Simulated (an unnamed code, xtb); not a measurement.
**C16H21B: 4 structures ranked**

4 gas-phase structures of C16H21B, from a drawn sample of its isomers (lower ones may exist). Each was relaxed with GFN2-xTB; where two conformers were screened, the lower at r2SCAN-D4/def2-SVP is listed:

A. `C=C1CC[C@@H]2/C=C\C=C/B(/C=C\2)[C@H](C(=C)C)C1`, a singlet
B. `C=C(C)[C@]12C[C@](B3/C=C\C=C/[C@@H](C)/C=C\3)(C1)C2`, a singlet
C. `C=C1CC(C(=C)C)(/C2=C/B/C=C\C=C/[C@H]2C)C1`, a singlet
D. a singlet given by its coordinates

D (Å):

```xyz
38

C    -1.4403   -2.0835    2.6535
C    -0.8471   -1.0970    1.9953
C     0.5803   -0.7232    2.3140
C     1.5981   -1.8563    2.1081
C     1.7155   -2.3928    0.6723
C     0.4141   -2.9977    0.1870
C    -0.3652   -2.3202   -0.6510
C     0.5773   -0.3737   -2.4068
C     1.8454   -0.7687   -2.6513
C     2.4168   -1.5723   -1.6078
C     1.9775   -1.3432   -0.3529
C    -0.9337    0.2836   -0.2292
C    -1.9193    0.9896   -1.1284
C    -1.7625    2.2584   -1.4757
C    -3.0699    0.1797   -1.6499
C    -1.6470   -0.2567    1.0285
B    -0.1185   -0.8274   -1.0848
H    -2.4626   -2.3635    2.4647
H    -0.9289   -2.6579    3.4075
H     0.8787    0.1544    1.7430
H     0.6308   -0.4419    3.3713
H     1.3315   -2.6914    2.7588
H     2.5807   -1.4928    2.4232
H     2.4914   -3.1676    0.6577
H     0.1618   -3.9846    0.5539
H    -1.2938   -2.7885   -0.9610
H     0.0774    0.2755   -3.1160
H     2.3747   -0.5780   -3.5745
H     3.0197   -2.4340   -1.8589
H     1.6389   -0.3490   -0.1095
H    -0.2255    1.0548    0.0958
H    -0.9453    2.8579   -1.1105
H    -2.4468    2.7542   -2.1446
H    -3.8423    0.0758   -0.8875
H    -2.7363   -0.8169   -1.9333
H    -3.5181    0.6633   -2.5148
H    -2.5089   -0.8497    0.7228
H    -2.0303    0.6063    1.5884
```

Close contacts (Å): C1–C2 1.33, C2–C3 1.51, C2–C16 1.51, C3–C4 1.54, C4–C5 1.54, C5–C6 1.51, C5–C11 1.49, C6–C7 1.33, C7–B17 1.57, C8–C9 1.35, C8–B17 1.56, C9–C10 1.44, C10–C11 1.35, C12–C13 1.51, C12–C16 1.54, C12–B17 1.62, C13–C14 1.32, C13–C15 1.50.

Estimate their order in r2SCAN-D4/def2-SVP energy at these geometries, lowest first.

Calculated order at r2SCAN-D4/def2-SVP: A (0.0), D (9.7), C (17.6), B (23.6) kcal/mol.

Energies above the lowest of each column, in kcal/mol; the last columns are at PBE-D3(BJ)/def2-SVP geometries and were run for some of them only (a dash: not run or not comparable):

| structure | GFN2-xTB | HF/STO-3G | r2SCAN-D4/def2-SVP | PBE-D3(BJ)/def2-SVP | PBE0-D4/def2-TZVP |
| --- | --- | --- | --- | --- | --- |
| A | 0.0 | 0.0 | 0.0 | 0.0 | 0.0 |
| D | 6.5 | 13.1 | 9.7 | 10.4 | – |
| C | 1.0 | 19.1 | 17.6 | – | – |
| B | 13.8 | 9.7 | 23.6 | 24.1 | 22.5 |

Every level run on A puts it lowest or level with the lowest. Flexible structures stand in one conformer each, not always the lowest. Frequencies (GFN2-xTB) were run for A, B alone.

Over these structures GFN2-xTB departs from r2SCAN-D4/def2-SVP by 5.8 kcal/mol on average once a common shift is removed. The r2SCAN-D4/def2-SVP energy: about 2 s on a shared host (unnamed code, xtb 6.7.1).

Hardware for the timed runs behind this: 8 threads of AMD EPYC 9R45 (Zen 5). The machines were shared, and the unnamed code was a development build.
